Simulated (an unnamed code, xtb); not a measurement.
Stretching the C3–H4 bond in CH4Cd (SMILES [CH3][CdH]) (multiplicity 1 held, fragments rigid). Energies count from the point at 1.090 Å.
Geometry at that point (charge 0, multiplicity 1):
```xyz
6

Cd    -0.2807    -0.1510    -0.0414
H     -1.7499    -0.9416    -0.2582
C      1.5814     0.8509     0.2333
H      2.0312     0.5593     1.1828
H      1.4329     1.9311     0.2353
H      2.2707     0.5954    -0.5719
```

Restricted levels (R-, RO-) in cc, def2 and unpolarised 6-31G sets keep to the state of the molecule at rest. Curves can end on different states.

Correlated levels freeze the cores.

Programs: unnamed code (Gaussian orbitals); xtb for the GFN methods. Values without a source in brackets are computed. In def2 rows elements past Kr take small-core potentials, without spin–orbit coupling. The GFN methods have no spin term and hold the electronic entropy of 300 K.

Question: One of these levels gives 123.65 kcal/mol for the energy at R = 3.489 Å. Which one is it?
A) R-CCSD(T)/def2-SVP
B) R-MP2/def2-SVP
C) R-HF/def2-SVP
D) GFN2-xTB

Answer: D, GFN2-xTB. The others give 178.53 (R-HF/def2-SVP), 152.27 (R-MP2/def2-SVP), 93.98 (R-CCSD(T)/def2-SVP). This far along a bond-breaking curve, coupled cluster on a closed-shell reference ends too high or turns over, so the R-CCSD(T) value, like the R-HF and R-MP2 ones, shows a failure of the method and is not the bond's true energy.

Doubts at one or more of the structures used: a restricted determinant that unrestricted orbitals would lower (R-HF/def2-SVP, R-MP2/def2-SVP, R-CCSD(T)/def2-SVP); other coupled-cluster roots lie near (R-CCSD(T)/def2-SVP); T1 above 0.05 (R-CCSD(T)/def2-SVP).

The unnamed code is a program for electronic structure.
